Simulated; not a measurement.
Consider the ligand exchange at the Sn–C bond: `N=C[CH2][SnH3]` + `FCS` → `FC[S][SnH3]` + `CC=N`.

Calculated with an electronic-structure code (gas phase, PBE0-D4/def2-TZVP geometries, no zero-point term in ΔE). CBS: MP2 limit from def2 TZ/QZ plus the TZ coupled-cluster correction, frozen cores. Functionals use def2-TZVPP. B3LYP here is the variant with VWN-RPA as its local correlation; programs differ in this. def2 core potentials past Kr. For Sn outer-core shells are correlated without core-valence functions, which leaves a few kJ/mol of doubt a bond. Each species was taken in one conformer, which may not be the lowest.

```csv
level,ΔE (kJ/mol)
PBE-D4,-69.2
B3LYP-D4,-71.2
PBE,-69.2
SCS-MP2/def2-TZVPP,-65.4
CCSD(T)/def2-TZVPP,-64.7
MP2/def2-QZVPP,-66.7
HF/CBS(def2),-77.9
MP2/CBS(def2),-68.7
```

Q: What does CCSD(T)/CBS give? (Estimate.)

A: The calculation gave: -69.4 kJ/mol. The listed levels differ from it by 0.2, -1.8, 0.2, 4.0, 4.7, 2.7, -8.5, 0.7 kJ/mol.

Largest T1 diagnostic among the species: 0.013.

In def2-TZVPP, CCSD(T) changes the Hartree–Fock value by +13.1 kJ/mol (the triples alone add +0.7 kJ/mol) and MP2 changes it by +13.8 kJ/mol.

CCSD(T)/CBS has its own doubt, a few kJ/mol and more with outer-core shells, so smaller differences from it don't rank the levels.

Wall times of runs on species here (6 to 11 atoms): PBE-D4/def2-TZVPP single point (4 runs), 1.1 to 3.5 s each on 2 to 4 threads; PBE0-D4/def2-TZVP vibrational analysis (2 runs), 29 to 38 s each on 2 threads. They ran on AMD EPYC 7R13 or Arm Neoverse V1 (where recorded). Some hosts were shared with other jobs. The program was a development build.
